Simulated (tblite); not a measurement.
Method: GFN2-xTB as coded in tblite; computed harmonic values from a numerical Hessian at the method's own geometry, unscaled. This tight-binding method is rough: wavenumbers can miss measured ones by several per cent, in bad cases by 10 to 20. Modes of hydrogen on phosphorus can be 10 to 20 % off. One conformer each. Open shells enter through the occupations alone, without spin polarisation, and single modes of such species can be off by tens of per cent. Thermal functions are those of the rigid rotor and harmonic oscillator, without mixing of conformers.

Question: Order these by their zero-point energy, highest first (kJ/mol).
A. `N#CC=C=C(Cl)C#N`
B. `[H]/N=C(/C=C)C[NH2+]` [radical]
C. `F[C](C(F)F)[C@@H]1CCO1` [radical]
D. `CPC(C)=O`
E. `C=CO[C](F)CC(F)F` [radical]

Answer: B (298.4), C (270.7), E (265.9), D (240.3), A (114.2).

| SMILES | atoms | mass (u) | symmetry number | modes under 300 cm⁻¹ | ZPE (kJ/mol) | S translation (J/(mol K)) | S rotation | S vibration | S spin | S | Cp |
| --- | --- | --- | --- | --- | --- | --- | --- | --- | --- | --- | --- |
| [H]/N=C(/C=C)C[NH2+] | 14 | 84.07 | 1 | 4 | 298.4 | 164.1 | 111.9 | 71.3 | 5.8 | 353.0 | 120.7 |
| F[C](C(F)F)[C@@H]1CCO1 | 15 | 139.04 | 1 | 7 | 270.7 | 170.4 | 122.0 | 122.4 | 5.8 | 420.5 | 137.9 |
| C=CO[C](F)CC(F)F | 15 | 139.04 | 1 | 7 | 265.9 | 170.4 | 123.7 | 127.7 | 5.8 | 427.6 | 149.0 |
| CPC(C)=O | 12 | 90.02 | 1 | 5 | 240.3 | 165.0 | 110.7 | 71.0 | 0.0 | 346.8 | 108.0 |
| N#CC=C=C(Cl)C#N | 9 | 123.98 | 1 | 5 | 114.2 | 169.0 | 123.5 | 88.9 | 0.0 | 381.3 | 118.5 |

Entropies and Cp are for 298.15 K and 1 bar.

Time and hardware: 4 of the runs behind this (GFN2-xTB harmonic vibrations; inputs of 9 to 15 atoms) took 0.24 to 0.45 s of wall time each, on one thread of Arm Neoverse V1 or Arm Neoverse V2. The hosts were shared with other jobs, which can slow a run.
